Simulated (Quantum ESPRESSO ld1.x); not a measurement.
Results of a calculation; reference values are marked as such.
Lr3+, configuration [Rn] 5f13.75 6f0.25 (fractional occupations, a model configuration). Code: ld1.x of Quantum ESPRESSO 7.5. Model: Dirac Kohn-Sham, exchange-only LDA, spin-unpolarised, spherical densities, point nucleus; open shells are shared between the two j in proportion to 2j + 1.

Spin-orbit splittings of the eigenvalues, e(l+1/2) - e(l-1/2), with zeta = 2 splitting/(2l+1) and mean radii in bohr:

shell   occ.  splitting (eV)  zeta (eV)  <r> j=l-1/2  <r> j=l+1/2
2p         6            6839       4559      0.03732      0.04919
3p         6            1622       1081       0.1149       0.1361
3d        10           303.3      121.3       0.1165       0.1226
4p         6           446.4      297.6       0.2620       0.3021
4d        10           77.54      31.02       0.2949       0.3061
4f        14           21.92      6.263       0.2874       0.2927
5p         6           119.4      79.58       0.5493       0.6329
5d        10           17.41      6.963       0.6865       0.7146
5f     13.75           2.698     0.7709       0.9647       0.9961
6p         6           19.08      12.72        1.291        1.553
6d         0           1.292     0.5167        2.173        2.282
6f      0.25         0.05165    0.01476        4.957        5.003

Run time: the run behind this needed 0.88 s on one thread (processor not recorded).
